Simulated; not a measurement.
Program: an electronic-structure code.

Input file:

```yaml
crystal:
  lattice:
    - [5.048742, 0.0, 0.0]
    - [0.0, 5.048742, 0.0]
    - [0.0, 0.0, 16.835561]
  atoms:
    - { symbol: H, position: [0.4277868, 0.0, 0.0593981] }
    - { symbol: H, position: [0.0722132, 0.0, 0.0593981] }
    - { symbol: H, position: [0.9277868, 0.0, 0.0593981] }
    - { symbol: H, position: [0.5722132, 0.0, 0.0593981] }
    - { symbol: H, position: [0.4277868, 0.5, 0.0593981] }
    - { symbol: H, position: [0.0722132, 0.5, 0.0593981] }
    - { symbol: H, position: [0.9277868, 0.5, 0.0593981] }
    - { symbol: H, position: [0.5722132, 0.5, 0.0593981] }
    - { symbol: C, position: [0.25, 0.0, 0.097098] }
    - { symbol: C, position: [0.75, 0.0, 0.097098] }
    - { symbol: C, position: [0.25, 0.5, 0.097098] }
    - { symbol: C, position: [0.75, 0.5, 0.097098] }
    - { symbol: C, position: [0.25, 0.25, 0.1501108] }
    - { symbol: C, position: [0.75, 0.25, 0.1501108] }
    - { symbol: C, position: [0.25, 0.75, 0.1501108] }
    - { symbol: C, position: [0.75, 0.75, 0.1501108] }
    - { symbol: C, position: [-1.77e-06, 0.25919767, 0.19610428] }
    - { symbol: C, position: [0.5000015, 0.2418156, 0.20312026] }
    - { symbol: C, position: [-1.55e-06, 0.75459396, 0.20500951] }
    - { symbol: C, position: [0.49999965, 0.74434566, 0.21009408] }
    - { symbol: C, position: [-4.97e-06, 0.02675049, 0.24805382] }
    - { symbol: C, position: [0.4999969, 0.00164648, 0.26666247] }
    - { symbol: C, position: [-1.93e-06, 0.49076905, 0.25589849] }
    - { symbol: C, position: [0.50000098, 0.47609499, 0.25887218] }
    - { symbol: C, position: [0.21656413, 0.0924919, 0.30774219] }
    - { symbol: C, position: [0.78343207, 0.0924946, 0.3077418] }
    - { symbol: C, position: [0.24473579, 0.41296889, 0.30567805] }
    - { symbol: C, position: [0.75526288, 0.41297516, 0.30568035] }
    - { symbol: H, position: [0.24053003, 0.50079976, 0.36540293] }
    - { symbol: H, position: [0.75946966, 0.50078075, 0.36540954] }
    - { symbol: "N", position: [0.99998908, 1.00029395, 0.36977183] }
    - { symbol: H, position: [1.0000075, 1.11375133, 0.42042126] }
basis:
  ecutwfc: 420.0
kpoints:
  mp_grid: { grid: [3, 3, 1] }
hamiltonian:
  xc: pbe
  pseudopotentials: { kind: paw, paw: { folder: soft_1 } }
scf:
  occupations: { method: fermi_dirac, width: 0.05 }
  lower_state_search: "off"
  max_iter: 63
neb:
  images: 5
  f_tol: 0.05
  initial_path: idpp
  max_iterations: 8
  constraints: [{ sites: [0, 1, 2, 3, 4, 5, 6, 7, 8, 9, 10, 11, 12, 13, 14, 15] }]
  final_atoms:
    - { symbol: H, position: [0.4277868, 0.0, 0.0593981] }
    - { symbol: H, position: [0.0722132, 0.0, 0.0593981] }
    - { symbol: H, position: [0.9277868, 0.0, 0.0593981] }
    - { symbol: H, position: [0.5722132, 0.0, 0.0593981] }
    - { symbol: H, position: [0.4277868, 0.5, 0.0593981] }
    - { symbol: H, position: [0.0722132, 0.5, 0.0593981] }
    - { symbol: H, position: [0.9277868, 0.5, 0.0593981] }
    - { symbol: H, position: [0.5722132, 0.5, 0.0593981] }
    - { symbol: C, position: [0.25, 0.0, 0.097098] }
    - { symbol: C, position: [0.75, 0.0, 0.097098] }
    - { symbol: C, position: [0.25, 0.5, 0.097098] }
    - { symbol: C, position: [0.75, 0.5, 0.097098] }
    - { symbol: C, position: [0.25, 0.25, 0.1501108] }
    - { symbol: C, position: [0.75, 0.25, 0.1501108] }
    - { symbol: C, position: [0.25, 0.75, 0.1501108] }
    - { symbol: C, position: [0.75, 0.75, 0.1501108] }
    - { symbol: C, position: [-1.77e-06, 0.25919767, 0.19610428] }
    - { symbol: C, position: [0.5000015, 0.2418156, 0.20312026] }
    - { symbol: C, position: [-1.55e-06, 0.75459396, 0.20500951] }
    - { symbol: C, position: [0.49999965, 0.74434566, 0.21009408] }
    - { symbol: C, position: [-4.97e-06, 0.02675049, 0.24805382] }
    - { symbol: C, position: [0.4999969, 0.00164648, 0.26666247] }
    - { symbol: C, position: [-1.93e-06, 0.49076905, 0.25589849] }
    - { symbol: C, position: [0.50000098, 0.47609499, 0.25887218] }
    - { symbol: C, position: [0.21656413, 0.0924919, 0.30774219] }
    - { symbol: C, position: [0.78343207, 0.0924946, 0.3077418] }
    - { symbol: C, position: [0.24473579, 0.41296889, 0.30567805] }
    - { symbol: C, position: [0.75526288, 0.41297516, 0.30568035] }
    - { symbol: H, position: [0.24053003, 0.50079976, 0.36540293] }
    - { symbol: H, position: [0.75946966, 0.50078075, 0.36540954] }
    - { symbol: "N", position: [0.99998908, 1.00029395, 0.36977183] }
    - { symbol: H, position: [1.0000075, 1.11375133, 0.42042126] }
  order_check: true
```

Command:

```bash
$ dft run input.yaml --threads 2 --pin off --max-ram 5120MiB --backend cpu --events-out ev --progress --plain --runs-dir out
```

Q: What does the program answer?

A: The input was rejected before any iteration.

```
Error: invalid value for `neb.final_atoms`: is identical to crystal.atoms — the two endpoints must differ for a path to exist
```

Time and hardware: a run of the PBE path search behind this (32 atoms in its input) lasted 0.03 s of wall time on 2 threads of Arm Neoverse V1. The host was shared, so the time is rough. The program was a development build.
